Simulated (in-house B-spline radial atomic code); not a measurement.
Radial electron density of Po LXXII (Po71+), [Ne] 3s2 3p1. Level of theory: Dirac-Hartree-Fock, average of configuration, Fermi nucleus of rms radius 5.5628 fm; calculated with an all-electron radial atomic-structure program (B-spline basis).

Columns: r (bohr), 4πr²n(r) (electrons per bohr), bar.

```
 0.00039    3.499 #
0.000461    4.529 #
0.000543    5.811 ##
 0.00064    7.438 ##
0.000755    9.498 ###
0.000891    12.08 ####
 0.00105    15.28 #####
 0.00124    19.27 ######
 0.00146    24.05 ########
 0.00172    29.85 ##########
 0.00203    36.83 ############
  0.0024    45.09 ###############
 0.00283    54.42 ##################
 0.00333     64.7 #####################
 0.00393    75.97 #########################
 0.00463     87.5 ############################
 0.00546    98.78 ################################
 0.00644    108.9 ###################################
  0.0076    116.7 ######################################
 0.00896    121.3 #######################################
  0.0106    121.9 #######################################
  0.0125    118.5 ######################################
  0.0147    112.2 ####################################
  0.0173    105.1 ##################################
  0.0204      100 ################################
  0.0241    100.1 ################################
  0.0284    106.8 ###################################
  0.0335    118.7 ######################################
  0.0395    130.9 ##########################################
  0.0466      136 ############################################
   0.055      128 #########################################
  0.0648    106.6 ###################################
  0.0765    77.73 #########################
  0.0902    52.09 #################
   0.106    36.97 ############
   0.125    31.02 ##########
   0.148    27.79 #########
   0.174    21.81 #######
   0.206    12.97 ####
   0.243    5.619 ##
   0.286    1.707 #
   0.337   0.3374 
   0.398  0.03975 
   0.469 0.002734 
   0.553 9.667e-05
```

On this grid the curve has 2 maxima, near 0.0106, 0.0466 bohr.

The 3p3/2 radial function P(r) = rR(r), positive near the nucleus, with its small component Q(r) (sign convention: Q ≈ (P' + κP/r)/2c):

```json
{"r (bohr)": "0.000543", "P": "0.00309", "Q": "-0.0004856"}
{"r (bohr)": "0.000755", "P": "0.005736", "Q": "-0.0009023"}
{"r (bohr)": "0.00105", "P": "0.01061", "Q": "-0.001671"}
{"r (bohr)": "0.00146", "P": "0.01953", "Q": "-0.003078"}
{"r (bohr)": "0.00203", "P": "0.0357", "Q": "-0.005634"}
{"r (bohr)": "0.00283", "P": "0.06494", "Q": "-0.01027"}
{"r (bohr)": "0.00393", "P": "0.1157", "Q": "-0.01836"}
{"r (bohr)": "0.00546", "P": "0.2026", "Q": "-0.03229"}
{"r (bohr)": "0.0076", "P": "0.3466", "Q": "-0.05561"}
{"r (bohr)": "0.0106", "P": "0.5725", "Q": "-0.09294"}
{"r (bohr)": "0.0147", "P": "0.889", "Q": "-0.1471"}
{"r (bohr)": "0.0204", "P": "1.278", "Q": "-0.2185"}
{"r (bohr)": "0.0284", "P": "1.634", "Q": "-0.2972"}
{"r (bohr)": "0.0395", "P": "1.704", "Q": "-0.3526"}
{"r (bohr)": "0.055", "P": "1.139", "Q": "-0.3381"}
{"r (bohr)": "0.0765", "P": "-0.2309", "Q": "-0.218"}
{"r (bohr)": "0.106", "P": "-1.912", "Q": "-0.02508"}
{"r (bohr)": "0.148", "P": "-2.793", "Q": "0.1305"}
{"r (bohr)": "0.206", "P": "-2.123", "Q": "0.1418"}
{"r (bohr)": "0.286", "P": "-0.8386", "Q": "0.06403"}
{"r (bohr)": "0.398", "P": "-0.1427", "Q": "0.01167"}
{"r (bohr)": "0.553", "P": "-0.008012", "Q": "0.0006822"}
```

Cost: the run behind this took 0.37 s on one thread (processor not recorded).
